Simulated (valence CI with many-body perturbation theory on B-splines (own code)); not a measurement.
Forbidden lines of At LXXIX

Calculated by valence CI with perturbative core correlation (CI+MBPT): five valence electrons over a frozen Dirac-Fock core [He], a basis of 9 s, 9 p, 8 d, 6 f, 3 g, 1 h functions for each j, with the one-electron correlation potential Σ1, the two-electron term Σ2, the three-electron term Σ3, Breit, model QED; selected CI, second order for the rest (own B-spline code, finite nucleus).

The last digits are not significant, and no measured levels were compared; by estimate large intervals hold to a few tenths of a per cent, small ones and those within an open d or f shell to about a per cent. Among the levels kept, up to 1200 cm⁻¹ of a level comes from second order outside the variational space, and about a tenth of that is noise between levels of different J, which matters for small intervals.

Lines 1 to 50 of 66 in falling wavelength, among levels below 15971 eV, chosen from the decays that carry over 1 % of a level's rate. Wavelengths and rates use the calculated energies. Electric multipoles are in the length gauge, E1 and E2 with the static RPA response of the core. Weak lines are less certain than strong ones. Lines between different terms over intervals too small for the method are left out, as are lines whose strength nearly cancels. The highest levels of a list are the least certain.

Levels are named by their leading jj configuration (3d3/2^4 stands for four electrons in 3d with j = 3/2), which in mixed levels can hold well under half, so a name can repeat and another be missing. Letters in brackets count levels of one name in rising energy.

```
λ vac (nm)                               Upper                       Lower  Type   A (s⁻¹)  Branch %
    0.4630          (2s^2 2p1/2 2p3/2^2) J=3/2  (2s^2 2p1/2^2 2p3/2) J=3/2    M1  1.72e+11      99.7
    0.4616                (2s^2 2p3/2^3) J=3/2  (2s^2 2p1/2 2p3/2^2) J=1/2    M1  4.28e+10       7.8
    0.4612  (2s^2 2p1/2 2p3/2 3p3/2) J=5/2 [a]  (2s^2 2p1/2^2 3p3/2) J=3/2    M1  1.10e+11       1.1
    0.4593      (2s^2 2p1/2 2p3/2 3p1/2) J=1/2  (2s^2 2p1/2^2 3p1/2) J=1/2    M1  1.17e+11       2.8
    0.4592          (2s^2 2p1/2 2p3/2^2) J=5/2  (2s^2 2p1/2^2 2p3/2) J=3/2    M1  2.83e+10      93.6
    0.4592          (2s^2 2p1/2 2p3/2^2) J=5/2  (2s^2 2p1/2^2 2p3/2) J=3/2    E2  1.94e+09       6.4
    0.4583  (2s^2 2p1/2 2p3/2 3p1/2) J=3/2 [a]  (2s^2 2p1/2^2 3p1/2) J=1/2    M1  8.57e+10       1.7
    0.4503                (2s^2 2p3/2^3) J=3/2  (2s^2 2p1/2 2p3/2^2) J=5/2    M1  4.59e+10       8.3
    0.4480          (2s^2 2p1/2 2p3/2^2) J=1/2  (2s^2 2p1/2^2 2p3/2) J=3/2    M1  9.13e+10      98.3
    0.4480          (2s^2 2p1/2 2p3/2^2) J=1/2  (2s^2 2p1/2^2 2p3/2) J=3/2    E2  1.58e+09       1.7
    0.4467                (2s^2 2p3/2^3) J=3/2  (2s^2 2p1/2 2p3/2^2) J=3/2    M1  1.82e+11      33.0
    0.1063      (2s^2 2p1/2 2p3/2 3p1/2) J=1/2  (2s^2 2p1/2 2p3/2^2) J=1/2    M1  8.00e+10       1.9
    0.1063  (2s^2 2p1/2 2p3/2 3p1/2) J=3/2 [a]  (2s^2 2p1/2 2p3/2^2) J=1/2    E2  6.11e+11      12.1
    0.1061      (2s^2 2p1/2 2p3/2 3p1/2) J=5/2  (2s^2 2p1/2 2p3/2^2) J=1/2    E2  1.24e+12      19.5
    0.1057      (2s^2 2p1/2 2p3/2 3p1/2) J=1/2  (2s^2 2p1/2 2p3/2^2) J=5/2    E2  1.31e+12      30.9
    0.1057          (2s^2 2p1/2^2 3p1/2) J=1/2  (2s^2 2p1/2^2 2p3/2) J=3/2    E2  6.39e+12      94.7
    0.1057          (2s^2 2p1/2^2 3p1/2) J=1/2  (2s^2 2p1/2^2 2p3/2) J=3/2    M1  2.43e+11       3.6
    0.1056  (2s^2 2p1/2 2p3/2 3p1/2) J=3/2 [a]  (2s^2 2p1/2 2p3/2^2) J=5/2    M1  1.48e+11       2.9
    0.1056  (2s^2 2p1/2 2p3/2 3p1/2) J=3/2 [a]  (2s^2 2p1/2 2p3/2^2) J=5/2    E2  6.81e+10       1.4
    0.1056  (2s^2 2p1/2 2p3/2 3p1/2) J=3/2 [b]  (2s^2 2p1/2 2p3/2^2) J=1/2    E2  6.24e+11       6.7
    0.1055      (2s^2 2p1/2 2p3/2 3p1/2) J=5/2  (2s^2 2p1/2 2p3/2^2) J=5/2    E2  3.61e+12      56.8
    0.1055      (2s^2 2p1/2 2p3/2 3p1/2) J=5/2  (2s^2 2p1/2 2p3/2^2) J=5/2    M1  1.16e+11       1.8
    0.1055      (2s^2 2p1/2 2p3/2 3p1/2) J=1/2  (2s^2 2p1/2 2p3/2^2) J=3/2    E2  1.96e+12      46.4
    0.1055      (2s^2 2p1/2 2p3/2 3p1/2) J=1/2  (2s^2 2p1/2 2p3/2^2) J=3/2    M1  2.07e+11       4.9
    0.1054  (2s^2 2p1/2 2p3/2 3p1/2) J=3/2 [a]  (2s^2 2p1/2 2p3/2^2) J=3/2    E2  3.82e+12      75.7
    0.1053      (2s^2 2p1/2 2p3/2 3p1/2) J=5/2  (2s^2 2p1/2 2p3/2^2) J=3/2    E2  9.04e+11      14.2
    0.1050  (2s^2 2p1/2 2p3/2 3p1/2) J=3/2 [b]  (2s^2 2p1/2 2p3/2^2) J=5/2    E2  3.55e+12      38.0
    0.1048  (2s^2 2p1/2 2p3/2 3p1/2) J=3/2 [b]  (2s^2 2p1/2 2p3/2^2) J=3/2    E2  3.24e+11       3.5
    0.1048  (2s^2 2p1/2 2p3/2 3p1/2) J=3/2 [b]  (2s^2 2p1/2 2p3/2^2) J=3/2    M1  1.11e+11       1.2
   0.09919  (2s^2 2p1/2 2p3/2 3p3/2) J=3/2 [b]  (2s^2 2p1/2 2p3/2^2) J=1/2    E2  1.22e+12      13.2
   0.09916      (2s 2p1/2^2 2p3/2 3p3/2) J=7/2  (2s 2p1/2^2 2p3/2^2) J=5/2    E2  2.16e+12       2.7
   0.09912  (2s^2 2p1/2 2p3/2 3p3/2) J=5/2 [b]  (2s^2 2p1/2 2p3/2^2) J=1/2    E2  1.30e+12      11.2
   0.09907  (2s 2p1/2^2 2p3/2 3p3/2) J=1/2 [b]  (2s 2p1/2^2 2p3/2^2) J=3/2    E2  3.96e+12       4.4
   0.09899  (2s^2 2p1/2 2p3/2 3p3/2) J=5/2 [a]  (2s^2 2p1/2 2p3/2^2) J=5/2    E2  5.13e+11       4.9
   0.09895  (2s^2 2p1/2 2p3/2 3p3/2) J=1/2 [a]  (2s^2 2p1/2 2p3/2^2) J=5/2    E2  5.96e+11       4.8
   0.09891  (2s^2 2p1/2 2p3/2 3p3/2) J=3/2 [a]  (2s^2 2p1/2 2p3/2^2) J=5/2    E2  1.66e+12      13.7
   0.09890          (2s^2 2p1/2^2 3p3/2) J=3/2  (2s^2 2p1/2^2 2p3/2) J=3/2    E2  3.25e+12      33.2
   0.09887      (2s^2 2p1/2 2p3/2 3p3/2) J=7/2  (2s^2 2p1/2 2p3/2^2) J=5/2    E2  2.32e+12      19.5
   0.09881  (2s^2 2p1/2 2p3/2 3p3/2) J=5/2 [a]  (2s^2 2p1/2 2p3/2^2) J=3/2    E2  2.03e+12      19.4
   0.09877  (2s^2 2p1/2 2p3/2 3p3/2) J=1/2 [a]  (2s^2 2p1/2 2p3/2^2) J=3/2    E2  2.07e+12      16.7
   0.09873  (2s^2 2p1/2 2p3/2 3p3/2) J=3/2 [a]  (2s^2 2p1/2 2p3/2^2) J=3/2    E2  7.44e+11       6.1
   0.09869      (2s^2 2p1/2 2p3/2 3p3/2) J=7/2  (2s^2 2p1/2 2p3/2^2) J=3/2    E2  2.62e+11       2.2
   0.09866  (2s^2 2p1/2 2p3/2 3p3/2) J=3/2 [b]  (2s^2 2p1/2 2p3/2^2) J=5/2    E2  1.42e+11       1.5
   0.09836  (2s^2 2p1/2 2p3/2 3p3/2) J=1/2 [b]  (2s^2 2p1/2 2p3/2^2) J=5/2    E2  4.41e+12      26.2
   0.09818  (2s^2 2p1/2 2p3/2 3p3/2) J=1/2 [b]  (2s^2 2p1/2 2p3/2^2) J=3/2    E2  2.14e+12      12.7
   0.09805  (2s 2p1/2^2 2p3/2 3p3/2) J=1/2 [b]  (2s 2p1/2^2 2p3/2^2) J=5/2    E2  1.18e+12       1.3
   0.09681      (2s 2p1/2^2 2p3/2 3d5/2) J=9/2  (2s 2p1/2^2 2p3/2^2) J=5/2    M2  2.34e+11      49.6
   0.09681      (2s 2p1/2^2 2p3/2 3d5/2) J=9/2  (2s 2p1/2^2 2p3/2^2) J=5/2    E3  1.50e+10       3.2
   0.09645      (2s^2 2p1/2 2p3/2 3d5/2) J=9/2  (2s^2 2p1/2 2p3/2^2) J=5/2    M2  2.34e+11      47.3
   0.09645      (2s^2 2p1/2 2p3/2 3d5/2) J=9/2  (2s^2 2p1/2 2p3/2^2) J=5/2    E3  1.54e+10       3.1
```

Time and hardware: the run behind this took 2.8 min of wall time on one thread of Arm Neoverse V1. The host was shared with other jobs, which can slow a run.
